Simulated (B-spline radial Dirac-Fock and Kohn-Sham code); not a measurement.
## Run log: Th⁶⁺

ΔSCF core binding energies without Breit or QED terms, calculated with a radial atomic solver. Keys: rel is the Hamiltonian (dirac, or spin-free x2c and nr, where L3 and M5 stand for the whole 2p and 3d shells), method is hf or an exchange,correlation pair (spin-unpolarised, also for the hole states), nuc the nuclear model, radius_factor scales its radius, rmax is the box in bohr, h the logarithmic mesh step, order the B-spline order, points the quadrature points per cell, c_factor scales the speed of light, and damp, ndamp, maxit and tol steer the iteration. The run stops when the commutator error falls below 10·tol·max(1, Z/10), or the numerical noise floor, and the energy has settled to about 1e-8 Ha; the virial ratio is −V/T.

Input (task.json):

```json
{"items": [{"Z": 90, "q": 6, "cfg": [[1, 0, 2], [2, 0, 2], [2, 1, 6], [3, 0, 2], [3, 1, 6], [3, 2, 10], [4, 0, 2], [4, 1, 6], [4, 2, 10], [4, 3, 14], [5, 0, 2], [5, 1, 6], [5, 2, 10], [6, 0, 2], [6, 1, 4]], "A": 232, "rrms": 5.7848, "do": "settings", "holes": ["K", "L3", "M5"],
  "settings": [{"rel": "dirac", "method": "hf", "nuc": "fermi", "radius_factor": 1.0, "rmax": 45.0, "h": 0.3, "order": 8, "points": 3, "c_factor": 1.0, "maxit": 98, "damp": 0.5, "ndamp": 3, "tol": 1e-08}]}]}
```

Command: `python xray2_run.py task.json out`

Ground-state iterations:

```
iter   energy (Ha)        error
   1   -26494.04509878  3.29e+00
   2   -26502.46644152  3.14e-01
   3   -26503.27336430  9.95e-02
   4   -26503.34864805  3.69e-02
   5   -26503.36062970  9.93e-03
   6   -26503.36131913  2.33e-03
   7   -26503.36136841  2.26e-04
   8   -26503.36136925  4.02e-05
   9   -26503.36136927  1.03e-06
  10   -26503.36136927  1.91e-07
```

The ground state converged in 10 iterations, with total energy -26503.36137 Ha, virial ratio 1.82736 and highest orbital energy -82.60 eV. ΔSCF binding energies: K (1s) 110399.3 eV, L3 (2p3/2) 16429.2 eV, M5 (3d5/2) 3414.2 eV.

Q: One setting is unsound. Which, and why?

A: points is too small to integrate the splines. With the default settings (Dirac Hartree-Fock): The ground state converged in 10 iterations, with total energy -26503.36577 Ha, virial ratio 1.82736 and highest orbital energy -82.60 eV. ΔSCF binding energies: K (1s) 110399.3 eV, L3 (2p3/2) 16429.2 eV, M5 (3d5/2) 3414.2 eV.
